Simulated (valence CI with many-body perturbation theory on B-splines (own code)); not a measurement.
## Level structure of At LXXX

Method: valence CI with perturbative core correlation (CI+MBPT): four valence electrons over a frozen Dirac-Fock core [He], a basis of 11 s, 11 p, 9 d, 7 f, 5 g, 2 h, 1 i functions for each j, with the one-electron correlation potential Σ1, the two-electron term Σ2, the three-electron term Σ3, Breit, model QED; selected CI, second order for the rest (own B-spline code, finite nucleus).

No measured spectrum was set against this ion. As an estimate, large intervals hold to a few tenths of a per cent, small ones and those within an open d or f shell to about a per cent. Among the levels kept, up to 270 cm⁻¹ of a level comes from second order outside the variational space, and about a tenth of that is noise between levels of different J, which matters for small intervals.

Levels 1 to 45 of 105, with energies above the lowest level, (2s^2 2p1/2^2) J=0. "Leading %" is the weight of the configuration and term that name the level; weights of strongly mixed levels are sums over their largest components and can fall short. In the jj column 3d3/2^4 stands for four electrons in 3d with j = 3/2. Lifetimes count E1, E2, E3, M1 and M2 decay at the calculated energies, and are blank where another channel may lead or the interval is too uncertain; long ones can be off by a factor of two.

| No. | Configuration | Term | J | E (Ry) | Leading % | g | Lifetime | Leading jj |
| --- | --- | --- | --- | --- | --- | --- | --- | --- |
| 1 | 2s2.2p2 | 3P | 0 | 0.0 | 68 |  |  | 2s^2 2p1/2^2 (100 %) |
| 2 | 2s2.2p2 | 3P | 1 | 199.4 | 100 | 1.458 | 8.47 ps | 2s^2 2p1/2 2p3/2 (100 %) |
| 3 | 2s2.2p2 | 1D | 2 | 200.7 | 66 | 1.117 | 868 ps | 2s^2 2p1/2 2p3/2 (100 %) |
| 4 | 2s.2p3 | 3P° | 2 | 227.6 | 49 | 1.466 | 20.6 ps | 2s 2p1/2^2 2p3/2 (100 %) |
| 5 | 2s.2p3 | 1P° | 1 | 235.4 | 32 | 1.110 | 19.5 fs | 2s 2p1/2^2 2p3/2 (100 %) |
| 6 | 2s2.2p2 | 3P | 2 | 402.8 | 65 | 1.281 | 2.24 ps | 2s^2 2p3/2^2 (99 %) |
| 7 | 2s2.2p2 | 1S | 0 | 408.5 | 67 |  | 2.09 ps | 2s^2 2p3/2^2 (99 %) |
| 8 | 2s.2p3 | 5S° | 2 | 424.6 | 51 | 1.536 | 80.9 fs | 2s 2p1/2 2p3/2^2 (100 %) |
| 9 | 2s.2p3 | 3D° | 3 | 428.0 | 100 | 1.279 | 85.6 fs | 2s 2p1/2 2p3/2^2 (100 %) |
| 10 | 2s.2p3 | 3P° | 0 | 434.1 | 100 |  | 25.2 fs | 2s 2p1/2 2p3/2^2 (100 %) |
| 11 | 2s.2p3 | 3S° | 1 | 436.1 | 54 | 1.292 | 12.7 fs | 2s 2p1/2 2p3/2^2 (100 %) |
| 12 | 2s.2p3 | 1D° | 2 | 436.6 | 74 | 1.031 | 13.0 fs | 2s 2p1/2 2p3/2^2 (100 %) |
| 13 | 2s.2p3 | 3P° | 1 | 437.0 | 65 | 1.270 | 23.3 fs | 2s 2p1/2 2p3/2^2 (100 %) |
| 14 | 2p4 | 3P | 2 | 466.4 | 67 | 1.289 | 13.4 fs | 2p1/2^2 2p3/2^2 (99 %) |
| 15 | 2p4 | 1S | 0 | 472.2 | 65 |  | 12.5 fs | 2p1/2^2 2p3/2^2 (99 %) |
| 16 | 2s.2p3 | 3P° | 2 | 633.4 | 51 | 1.430 | 26.2 fs | 2s 2p3/2^3 (100 %) |
| 17 | 2s.2p3 | 1P° | 1 | 641.1 | 35 | 1.135 | 10.7 fs | 2s 2p3/2^3 (100 %) |
| 18 | 2p4 | 3P | 1 | 667.6 | 100 | 1.458 | 8.62 fs | 2p1/2 2p3/2^3 (100 %) |
| 19 | 2p4 | 1D | 2 | 668.9 | 68 | 1.109 | 8.80 fs | 2p1/2 2p3/2^3 (100 %) |
| 20 | 2p4 | 3P | 0 | 873.7 | 66 |  | 6.49 fs | 2p3/2^4 (100 %) |
| 21 | 2s2.2p.3s | 3P° | 0 | 1068.0 | 100 |  | 2.09 fs | 2s^2 2p1/2 3s (100 %) |
| 22 | 2s2.2p.3s | 3P° | 1 | 1068.2 | 67 | 1.286 | 1.77 fs | 2s^2 2p1/2 3s (100 %) |
| 23 | 2s2.2p.3p | 3D | 1 | 1076.1 | 74 | 0.618 | 129 fs | 2s^2 2p1/2 3p1/2 (100 %) |
| 24 | 2s2.2p.3p | 3P | 0 | 1080.7 | 67 |  | 75.0 fs | 2s^2 2p1/2 3p1/2 (99 %) |
| 25 | 2s.2p2.3s | 5P | 1 | 1094.1 | 40 | 1.976 | 2.10 fs | 2s 2p1/2^2 3s (100 %) |
| 26 | 2s.2p2.3s | 3P | 0 | 1097.6 | 67 |  | 2.23 fs | 2s 2p1/2^2 3s (99 %) |
| 27 | 2s.2p2.3p | 3P° | 1 | 1103.0 | 33 | 1.309 | 1.02 fs | 2s 2p1/2^2 3p1/2 (100 %) |
| 28 | 2s.2p2.3p | 3P° | 0 | 1103.1 | 53 |  | 93.6 fs | 2s 2p1/2^2 3p1/2 (100 %) |
| 29 | 2s2.2p.3p | 3D | 2 | 1137.1 | 51 | 1.134 | 70.5 fs | 2s^2 2p1/2 3p3/2 (100 %) |
| 30 | 2s2.2p.3p | 3P | 1 | 1137.1 | 49 | 1.492 | 91.9 fs | 2s^2 2p1/2 3p3/2 (100 %) |
| 31 | 2s2.2p.3d | 3F° | 2 | 1142.7 | 75 | 0.732 | 2.11 fs | 2s^2 2p1/2 3d3/2 (100 %) |
| 32 | 2s2.2p.3d | 3D° | 1 | 1144.8 | 50 | 0.824 | 244 as | 2s^2 2p1/2 3d3/2 (100 %) |
| 33 | 2s2.2p.3d | 3P° | 2 | 1158.5 | 46 | 1.286 | 377 as | 2s^2 2p1/2 3d5/2 (95 %) |
| 34 | 2s2.2p.3d | 3F° | 3 | 1158.9 | 45 | 1.084 | 369 as | 2s^2 2p1/2 3d5/2 (100 %) |
| 35 | 2s.2p2.3p | 3P° | 2 | 1163.5 | 36 | 1.472 | 7.06 fs | 2s 2p1/2^2 3p3/2 (95 %) |
| 36 | 2s.2p2.3p | 3D° | 1 | 1163.9 | 29 | 1.144 | 1.15 fs | 2s 2p1/2^2 3p3/2 (100 %) |
| 37 | 2s.2p2.3d | 3D | 1 | 1169.0 | 48 | 0.476 | 2.27 fs | 2s 2p1/2^2 3d3/2 (100 %) |
| 38 | 2s.2p2.3d | 3D | 2 | 1169.5 | 30 | 1.087 | 1.97 fs | 2s 2p1/2^2 3d3/2 (100 %) |
| 39 | 2s.2p2.3d | 3D | 3 | 1184.5 | 39 | 1.314 | 369 as | 2s 2p1/2^2 3d5/2 (100 %) |
| 40 | 2s.2p2.3d | 3D | 2 | 1186.0 | 26 | 1.039 | 373 as | 2s 2p1/2^2 3d5/2 (100 %) |
| 41 | 2s2.2p.3s | 3P° | 2 | 1272.4 | 99 | 1.457 | 2.78 fs | 2s^2 2p3/2 3s (99 %) |
| 42 | 2s2.2p.3s | 1P° | 1 | 1273.2 | 66 | 1.112 | 1.45 fs | 2s^2 2p3/2 3s (99 %) |
| 43 | 2s2.2p.3p | 3P | 1 | 1282.3 | 50 | 1.441 | 62.1 fs | 2s^2 2p3/2 3p1/2 (98 %) |
| 44 | 2s2.2p.3p | 3D | 2 | 1282.4 | 48 | 1.129 | 68.9 fs | 2s^2 2p3/2 3p1/2 (98 %) |
| 45 | 2s.2p2.3s | 5P | 2 | 1291.0 | 83 | 1.706 | 3.30 fs | 2s 2p1/2 2p3/2 3s (99 %) |

The ionisation energy to 2s2.2p 2P°_1/2 of the next ion comes out as 25580 eV (NIST: 25580 ± 140 eV (theoretical)). All 105 levels together are meant to be complete up to 1382.1 Ry.

Timing: the run behind this took 3.3 min of wall time on one thread of Arm Neoverse V2. The host was shared with other jobs, which can slow a run.
